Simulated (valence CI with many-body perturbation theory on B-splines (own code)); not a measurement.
**E1 transitions of At⁸⁰⁺**

Level of theory: relativistic CI+MBPT: three valence electrons over a frozen Dirac-Fock core [He], radial functions for each j: 11 s, 11 p, 10 d, 8 f, 5 g, 2 h, with the one-electron correlation potential Σ1 (screened to all orders), the two-electron term Σ2, the three-electron term Σ3, Breit, model QED; selected single and double excitations, second order for the rest, scaled by the run's own slope (own B-spline code, finite nucleus).

The last digits are not significant, and no measured levels were compared; by estimate large intervals hold to a few tenths of a per cent, small ones and those within an open d or f shell to about a per cent.

Lines 1 to 50 of 576 in falling wavelength, among levels below 184040 × 10³ cm⁻¹, chosen from the strongest by gf and those to the six lowest levels. Wavelengths and rates use the calculated energies. Electric multipoles are in the length gauge with retardation, E1 and E2 with the static RPA response of the core. Weak lines are less certain than strong ones. Lines between different terms over intervals too small for the method are left out, as are lines whose strength nearly cancels. The highest levels of a list are the least certain.

Levels are named by their leading jj configuration (3d3/2^4 stands for four electrons in 3d with j = 3/2), which in mixed levels can hold well under half, so a name can repeat and another be missing. Letters in brackets count levels of one name in rising energy.

```
λ vac (nm)                          Upper                          Lower   A (s⁻¹)  S (a.u.) with core polarisation  S without
     54.46         (2s 2p1/2 5g7/2) J=9/2         (2s 2p1/2 5f5/2) J=7/2  4.09e+08                         3.26e-01   3.26e-01
     46.32         (2s 2p1/2 5f7/2) J=5/2         (2s 2p1/2 5d5/2) J=3/2  1.05e+09                         3.10e-01   3.10e-01
     46.08     (2s 2p1/2 5f7/2) J=7/2 [b]     (2s 2p1/2 5d5/2) J=5/2 [b]  1.10e+09                         4.26e-01   4.26e-01
     45.76     (2s 2p1/2 5f7/2) J=7/2 [a]     (2s 2p1/2 5d5/2) J=5/2 [a]  1.20e+09                         4.54e-01   4.54e-01
     45.04         (2s 2p1/2 5f7/2) J=9/2         (2s 2p1/2 5d5/2) J=7/2  1.28e+09                         5.79e-01   5.79e-01
     43.27             (2s^2 5f7/2) J=7/2             (2s^2 5d5/2) J=5/2  1.45e+09                         4.63e-01   4.63e-01
     24.12         (2s 2p1/2 5f5/2) J=3/2         (2s 2p1/2 5d3/2) J=1/2  5.82e+09                         1.61e-01   1.61e-01
     23.84     (2s 2p1/2 5f5/2) J=5/2 [b]     (2s 2p1/2 5d3/2) J=3/2 [b]  6.68e+09                         2.68e-01   2.68e-01
     23.28     (2s 2p1/2 5f5/2) J=5/2 [a]     (2s 2p1/2 5d3/2) J=3/2 [a]  8.60e+09                         3.21e-01   3.21e-01
     23.23             (2s^2 5f5/2) J=5/2             (2s^2 5d3/2) J=3/2  8.68e+09                         3.22e-01   3.22e-01
     22.91         (2s 2p1/2 5f5/2) J=7/2         (2s 2p1/2 5d3/2) J=5/2  8.86e+09                         4.21e-01   4.21e-01
     22.70         (2s 2p1/2 4f7/2) J=9/2         (2s 2p1/2 4d5/2) J=7/2  2.80e+09                         1.62e-01   1.62e-01
     22.00             (2s^2 4f7/2) J=7/2             (2s^2 4d5/2) J=5/2  3.07e+09                         1.29e-01   1.29e-01
     21.22         (2s 2p1/2 5d5/2) J=7/2         (2s 2p1/2 5p3/2) J=5/2  1.48e+10                         5.57e-01   5.57e-01
     20.98     (2s 2p1/2 5d5/2) J=5/2 [a]     (2s 2p1/2 5p3/2) J=3/2 [a]  1.51e+10                         4.12e-01   4.12e-01
     20.93     (2s 2p1/2 5d5/2) J=5/2 [b]     (2s 2p1/2 5p3/2) J=3/2 [b]  1.31e+10                         3.55e-01   3.55e-01
     20.78             (2s^2 5d5/2) J=5/2             (2s^2 5p3/2) J=3/2  1.56e+10                         4.15e-01   4.15e-01
     20.65         (2s 2p1/2 5d5/2) J=3/2         (2s 2p1/2 5p3/2) J=1/2  1.21e+10                         2.11e-01   2.11e-01
     12.37     (2s 2p1/2 4f5/2) J=5/2 [b]     (2s 2p1/2 4d3/2) J=3/2 [b]  1.32e+10                         7.39e-02   7.39e-02
     12.21          (2p1/2^2 4f5/2) J=5/2          (2p1/2^2 4d3/2) J=3/2  1.68e+10                         9.09e-02   9.09e-02
     11.94     (2s 2p1/2 4f5/2) J=5/2 [a]     (2s 2p1/2 4d3/2) J=3/2 [a]  1.76e+10                         8.86e-02   8.86e-02
     11.93             (2s^2 4f5/2) J=5/2             (2s^2 4d3/2) J=3/2  1.78e+10                         8.94e-02   8.94e-02
     11.76         (2s 2p1/2 4f5/2) J=7/2         (2s 2p1/2 4d3/2) J=5/2  1.87e+10                         1.20e-01   1.20e-01
     10.88         (2s 2p1/2 4d5/2) J=7/2         (2s 2p1/2 4p3/2) J=5/2  4.00e+10                         2.03e-01   2.03e-01
     10.80          (2p1/2^2 4d5/2) J=5/2          (2p1/2^2 4p3/2) J=3/2  4.14e+10                         1.55e-01   1.55e-01
     10.71     (2s 2p1/2 4d5/2) J=5/2 [a]     (2s 2p1/2 4p3/2) J=3/2 [a]  4.16e+10                         1.51e-01   1.51e-01
     10.69             (2s^2 4d5/2) J=5/2             (2s^2 4p3/2) J=3/2  4.10e+10                         1.48e-01   1.48e-01
     10.60     (2s 2p1/2 4d5/2) J=5/2 [b]     (2s 2p1/2 4p3/2) J=3/2 [b]  3.66e+10                         1.29e-01   1.29e-01
     6.791     (2s 2p1/2 5d3/2) J=3/2 [b]     (2s 2p1/2 5p1/2) J=1/2 [b]  2.01e+11                         1.24e-01   1.24e-01
     6.758         (2s 2p1/2 5d3/2) J=1/2     (2s 2p1/2 5p1/2) J=1/2 [b]  3.23e+11                         9.84e-02   9.84e-02
     6.669     (2s 2p1/2 5d3/2) J=3/2 [a]     (2s 2p1/2 5p1/2) J=1/2 [a]  3.82e+11                         2.24e-01   2.24e-01
     6.666             (2s^2 5d3/2) J=3/2             (2s^2 5p1/2) J=1/2  3.80e+11                         2.22e-01   2.22e-01
     6.660         (2s 2p1/2 5d3/2) J=5/2         (2s 2p1/2 5p1/2) J=3/2  3.80e+11                         3.32e-01   3.32e-01
     6.564     (2s 2p1/2 5d3/2) J=3/2 [b]         (2s 2p1/2 5p1/2) J=3/2  1.78e+11                         9.96e-02   9.96e-02
     6.473         (2s 2p1/2 5p3/2) J=1/2        (2s 2p1/2 5s) J=1/2 [b]  3.99e+11                         1.07e-01   1.07e-01
     6.464     (2s 2p1/2 5p3/2) J=3/2 [b]        (2s 2p1/2 5s) J=1/2 [b]  2.56e+11                         1.37e-01   1.37e-01
     6.368     (2s 2p1/2 5p3/2) J=3/2 [a]        (2s 2p1/2 5s) J=1/2 [a]  4.77e+11                         2.43e-01   2.43e-01
     6.366             (2s^2 5p3/2) J=3/2                (2s^2 5s) J=1/2  4.71e+11                         2.40e-01   2.40e-01
     6.345         (2s 2p1/2 5p3/2) J=5/2            (2s 2p1/2 5s) J=3/2  4.88e+11                         3.69e-01   3.69e-01
     6.331     (2s 2p1/2 5p3/2) J=3/2 [b]            (2s 2p1/2 5s) J=3/2  2.10e+11                         1.05e-01   1.05e-01
     4.573          (2p1/2^2 3d5/2) J=5/2          (2p1/2^2 3p3/2) J=3/2  1.37e+11                         3.89e-02   3.89e-02
     4.566     (2s 2p3/2 3d5/2) J=7/2 [a]     (2s 2p3/2 3p3/2) J=5/2 [a]  9.15e+10                         3.44e-02   3.44e-02
     4.545         (2s 2p3/2 3d5/2) J=9/2         (2s 2p3/2 3p3/2) J=7/2  1.25e+11                         5.78e-02   5.78e-02
     4.529  (2p1/2 2p3/2 3d5/2) J=7/2 [a]  (2p1/2 2p3/2 3p3/2) J=5/2 [a]  1.27e+11                         4.64e-02   4.64e-02
     4.500     (2s 2p1/2 3d5/2) J=5/2 [a]     (2s 2p1/2 3p3/2) J=3/2 [a]  1.27e+11                         3.42e-02   3.42e-02
     4.498          (2p3/2^2 3d5/2) J=7/2          (2p3/2^2 3p3/2) J=5/2  1.02e+11                         3.68e-02   3.68e-02
     4.487          (2p3/2^2 3d5/2) J=9/2          (2p3/2^2 3p3/2) J=7/2  1.33e+11                         5.92e-02   5.92e-02
     4.482      (2p3/2^2 3d5/2) J=5/2 [b]      (2p3/2^2 3p3/2) J=3/2 [b]  1.24e+11                         3.32e-02   3.32e-02
     4.446      (2p1/2 2p3/2 3d5/2) J=9/2      (2p1/2 2p3/2 3p3/2) J=7/2  9.49e+10                         4.12e-02   4.12e-02
     4.413     (2s 2p1/2 3d5/2) J=5/2 [b]     (2s 2p1/2 3p3/2) J=3/2 [b]  1.16e+11                         2.96e-02   2.96e-02
```

Timing: the run behind this needed 77 s of wall time on one thread of Arm Neoverse V2. The host was shared, so the time is rough.
